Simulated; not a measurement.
Values are calculated unless marked as measured or tabulated.
Lv, 116 electrons, occupied as [Rn] 5f14 6d10 7s2 7p4 (a chosen configuration; the ground configuration is not known).

Code: a radial shooting solver on a logarithmic mesh with Libxc functionals. Model: Dirac Kohn-Sham, PBE, spin-unpolarised, spherical densities, point nucleus; open shells fill j = l - 1/2 first.

Energy parts (eV):
total: -1429022.34
kinetic: 2220516.49
electron-nucleus: -4128717.39
Hartree: 499935.25
exchange-correlation: -20756.68

Orbitals (lengths in bohr, moments of r in powers of bohr; <r^-3> diverges for s and p1/2; r(max) is where P^2 peaks):
| orbital | occ. | eigenvalue (eV) | <r^-3> | <r> | r(max) | <r^4> | small-component weight |
|---|---|---|---|---|---|---|---|
| 1s1/2 | 2 | -213582.9 | - | 0.009004 | 0.004631 | 4.739e-08 | 2.31e-01 |
| 2s1/2 | 2 | -44241.05 | - | 0.03703 | 0.03183 | 5.529e-06 | 5.75e-02 |
| 2p1/2 | 2 | -42836.60 | - | 0.02852 | 0.02022 | 2.864e-06 | 5.76e-02 |
| 2p3/2 | 4 | -29386.08 | 85050 | 0.04282 | 0.03315 | 9.991e-06 | 4.19e-02 |
| 3s1/2 | 2 | -11945.38 | - | 0.09917 | 0.09267 | 0.0002034 | 2.02e-02 |
| 3p1/2 | 2 | -11338.61 | - | 0.09170 | 0.08425 | 0.0001647 | 2.01e-02 |
| 3p3/2 | 4 | -8060.515 | 23540 | 0.1172 | 0.1092 | 0.0004042 | 1.54e-02 |
| 3d3/2 | 4 | -7251.424 | 4275 | 0.09967 | 0.08222 | 0.0002410 | 1.53e-02 |
| 3d5/2 | 6 | -6725.536 | 2749 | 0.1064 | 0.08811 | 0.0002991 | 1.44e-02 |
| 4s1/2 | 2 | -3479.327 | - | 0.2132 | 0.2060 | 0.003822 | 7.92e-03 |
| 4p1/2 | 2 | -3195.311 | - | 0.2092 | 0.2009 | 0.003695 | 7.79e-03 |
| 4p3/2 | 4 | -2249.838 | 7022 | 0.2553 | 0.2461 | 0.007937 | 5.99e-03 |
| 4d3/2 | 4 | -1852.948 | 1256 | 0.2463 | 0.2321 | 0.007411 | 5.75e-03 |
| 4d5/2 | 6 | -1708.635 | 776.3 | 0.2580 | 0.2432 | 0.008823 | 5.40e-03 |
| 4f5/2 | 6 | -1189.321 | 213.6 | 0.2369 | 0.1977 | 0.007007 | 5.04e-03 |
| 4f7/2 | 8 | -1146.368 | 191.9 | 0.2424 | 0.2024 | 0.007595 | 4.90e-03 |
| 5s1/2 | 2 | -940.9964 | - | 0.4197 | 0.4090 | 0.05399 | 3.06e-03 |
| 5p1/2 | 2 | -815.1322 | - | 0.4264 | 0.4129 | 0.05887 | 2.93e-03 |
| 5p3/2 | 4 | -537.4043 | 2058 | 0.5148 | 0.4964 | 0.1240 | 2.19e-03 |
| 5d3/2 | 4 | -367.3325 | 337.0 | 0.5399 | 0.5100 | 0.1583 | 1.95e-03 |
| 5d5/2 | 6 | -329.6076 | 203.8 | 0.5649 | 0.5324 | 0.1894 | 1.81e-03 |
| 6s1/2 | 2 | -190.3743 | - | 0.8385 | 0.7977 | 0.8502 | 9.74e-04 |
| 6p1/2 | 2 | -143.4618 | - | 0.8890 | 0.8343 | 1.101 | 8.67e-04 |
| 5f5/2 | 6 | -126.5942 | 43.69 | 0.6350 | 0.5622 | 0.3499 | 1.38e-03 |
| 5f7/2 | 8 | -118.0845 | 38.62 | 0.6499 | 0.5739 | 0.3846 | 1.33e-03 |
| 6p3/2 | 4 | -80.0413 | 440.9 | 1.109 | 1.024 | 2.709 | 5.72e-04 |
| 6d3/2 | 4 | -27.7977 | 51.17 | 1.366 | 1.183 | 7.122 | 3.75e-04 |
| 6d5/2 | 6 | -22.2791 | 29.06 | 1.461 | 1.252 | 9.566 | 3.28e-04 |
| 7s1/2 | 2 | -20.5824 | - | 1.963 | 1.738 | 27.94 | 1.85e-04 |
| 7p1/2 | 2 | -9.7636 | - | 2.365 | 1.989 | 65.83 | 1.23e-04 |
| 7p3/2 | 2 | -3.5569 | 33.29 | 3.469 | 2.760 | 342.3 | 5.25e-05 |

The highest occupied level is 7p3/2 at -3.557 eV. The density falls to 0.001 e/bohr^3 at r = 4.85 bohr.

The calculation behind this took 0.34 s of wall time on one thread (processor not recorded).
